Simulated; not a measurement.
Species: Sg3+. Configuration: [Rn] 5f14 6d3.

Calculated with a radial shooting solver on a logarithmic mesh with Libxc functionals: Dirac Kohn-Sham, LDA (Slater exchange, Perdew-Wang correlation), spin-unpolarised, spherical densities, point nucleus; open shells are shared between the two j in proportion to 2j + 1; speed of light set to 685.18 atomic units (5 times the physical value, a model run).

Energy parts (eV):
part                       energy
total                  -981047.56
kinetic                 988334.26
electron-nucleus      -2331831.79
Hartree                 377114.06
exchange-correlation    -14664.09

Orbitals (lengths in bohr, moments of r in powers of bohr; r(max) is where P^2 peaks; r(90%) holds 90 % of the orbital's charge):
[
 {"orbital": "1s1/2", "occ.": "2", "eigenvalue (eV)": "-135613.7", "r(90%)": "0.0252", "r(max)": "0.009359", "<r^4>": "1.812e-07", "<1/r>": "106.7", "small-component weight": "5.95e-03"},
 {"orbital": "2s1/2", "occ.": "2", "eigenvalue (eV)": "-24309.10", "r(90%)": "0.0901", "r(max)": "0.05061", "<r^4>": "0.00002751", "<1/r>": "25.52", "small-component weight": "1.36e-03"},
 {"orbital": "2p1/2", "occ.": "2", "eigenvalue (eV)": "-23634.25", "r(90%)": "0.0798", "r(max)": "0.03897", "<r^4>": "0.00001685", "<1/r>": "25.58", "small-component weight": "1.36e-03"},
 {"orbital": "2p3/2", "occ.": "4", "eigenvalue (eV)": "-23433.36", "r(90%)": "0.0803", "r(max)": "0.03932", "<r^4>": "0.00001730", "<1/r>": "25.27", "small-component weight": "1.35e-03"},
 {"orbital": "3s1/2", "occ.": "2", "eigenvalue (eV)": "-6437.978", "r(90%)": "0.211", "r(max)": "0.1359", "<r^4>": "0.0008503", "<1/r>": "10.14", "small-component weight": "4.84e-04"},
 {"orbital": "3p1/2", "occ.": "2", "eigenvalue (eV)": "-6097.100", "r(90%)": "0.204", "r(max)": "0.1268", "<r^4>": "0.0007258", "<1/r>": "10.12", "small-component weight": "4.83e-04"},
 {"orbital": "3p3/2", "occ.": "4", "eigenvalue (eV)": "-6050.262", "r(90%)": "0.205", "r(max)": "0.1275", "<r^4>": "0.0007398", "<1/r>": "10.04", "small-component weight": "4.80e-04"},
 {"orbital": "3d3/2", "occ.": "4", "eigenvalue (eV)": "-5415.104", "r(90%)": "0.182", "r(max)": "0.09865", "<r^4>": "0.0004577", "<1/r>": "10.00", "small-component weight": "4.78e-04"},
 {"orbital": "3d5/2", "occ.": "6", "eigenvalue (eV)": "-5401.881", "r(90%)": "0.183", "r(max)": "0.09885", "<r^4>": "0.0004608", "<1/r>": "9.979", "small-component weight": "4.77e-04"},
 {"orbital": "4s1/2", "occ.": "2", "eigenvalue (eV)": "-1768.988", "r(90%)": "0.429", "r(max)": "0.2913", "<r^4>": "0.01489", "<1/r>": "4.713", "small-component weight": "1.84e-04"},
 {"orbital": "4p1/2", "occ.": "2", "eigenvalue (eV)": "-1603.709", "r(90%)": "0.430", "r(max)": "0.2868", "<r^4>": "0.01484", "<1/r>": "4.646", "small-component weight": "1.80e-04"},
 {"orbital": "4p3/2", "occ.": "4", "eigenvalue (eV)": "-1590.769", "r(90%)": "0.432", "r(max)": "0.2881", "<r^4>": "0.01509", "<1/r>": "4.616", "small-component weight": "1.79e-04"},
 {"orbital": "4d3/2", "occ.": "4", "eigenvalue (eV)": "-1281.752", "r(90%)": "0.430", "r(max)": "0.2739", "<r^4>": "0.01456", "<1/r>": "4.487", "small-component weight": "1.71e-04"},
 {"orbital": "4d5/2", "occ.": "6", "eigenvalue (eV)": "-1278.349", "r(90%)": "0.431", "r(max)": "0.2743", "<r^4>": "0.01464", "<1/r>": "4.478", "small-component weight": "1.71e-04"},
 {"orbital": "4f5/2", "occ.": "6", "eigenvalue (eV)": "-844.7852", "r(90%)": "0.415", "r(max)": "0.2263", "<r^4>": "0.01238", "<1/r>": "4.288", "small-component weight": "1.58e-04"},
 {"orbital": "4f7/2", "occ.": "8", "eigenvalue (eV)": "-843.6865", "r(90%)": "0.415", "r(max)": "0.2265", "<r^4>": "0.01241", "<1/r>": "4.284", "small-component weight": "1.58e-04"},
 {"orbital": "5s1/2", "occ.": "2", "eigenvalue (eV)": "-424.3858", "r(90%)": "0.844", "r(max)": "0.5770", "<r^4>": "0.2260", "<1/r>": "2.287", "small-component weight": "6.53e-05"},
 {"orbital": "5p1/2", "occ.": "2", "eigenvalue (eV)": "-354.3792", "r(90%)": "0.876", "r(max)": "0.5878", "<r^4>": "0.2595", "<1/r>": "2.200", "small-component weight": "6.13e-05"},
 {"orbital": "5p3/2", "occ.": "4", "eigenvalue (eV)": "-350.8907", "r(90%)": "0.879", "r(max)": "0.5903", "<r^4>": "0.2642", "<1/r>": "2.188", "small-component weight": "6.08e-05"},
 {"orbital": "5d3/2", "occ.": "4", "eigenvalue (eV)": "-225.6474", "r(90%)": "0.961", "r(max)": "0.6154", "<r^4>": "0.3726", "<1/r>": "1.999", "small-component weight": "5.21e-05"},
 {"orbital": "5d5/2", "occ.": "6", "eigenvalue (eV)": "-224.8499", "r(90%)": "0.963", "r(max)": "0.6162", "<r^4>": "0.3750", "<1/r>": "1.995", "small-component weight": "5.19e-05"},
 {"orbital": "5f5/2", "occ.": "6", "eigenvalue (eV)": "-70.5239", "r(90%)": "1.25", "r(max)": "0.6811", "<r^4>": "1.078", "<1/r>": "1.595", "small-component weight": "3.48e-05"},
 {"orbital": "5f7/2", "occ.": "8", "eigenvalue (eV)": "-70.3547", "r(90%)": "1.25", "r(max)": "0.6816", "<r^4>": "1.082", "<1/r>": "1.593", "small-component weight": "3.47e-05"},
 {"orbital": "6s1/2", "occ.": "2", "eigenvalue (eV)": "-83.4920", "r(90%)": "1.86", "r(max)": "1.206", "<r^4>": "5.294", "<1/r>": "0.9854", "small-component weight": "1.53e-05"},
 {"orbital": "6p1/2", "occ.": "2", "eigenvalue (eV)": "-62.4389", "r(90%)": "2.07", "r(max)": "1.299", "<r^4>": "8.047", "<1/r>": "0.8884", "small-component weight": "1.25e-05"},
 {"orbital": "6p3/2", "occ.": "4", "eigenvalue (eV)": "-61.8590", "r(90%)": "2.08", "r(max)": "1.305", "<r^4>": "8.226", "<1/r>": "0.8829", "small-component weight": "1.24e-05"},
 {"orbital": "6d3/2", "occ.": "1.2", "eigenvalue (eV)": "-30.8247", "r(90%)": "2.84", "r(max)": "1.627", "<r^4>": "27.81", "<1/r>": "0.6572", "small-component weight": "6.81e-06"},
 {"orbital": "6d5/2", "occ.": "1.8", "eigenvalue (eV)": "-30.7461", "r(90%)": "2.85", "r(max)": "1.630", "<r^4>": "28.03", "<1/r>": "0.6557", "small-component weight": "6.78e-06"}
]

The highest occupied level is 6d5/2 at -30.746 eV. The density falls to 0.001 e/bohr^3 at r = 3.59 bohr.

Timing: the calculation behind this took 0.11 s on one thread (processor not recorded).
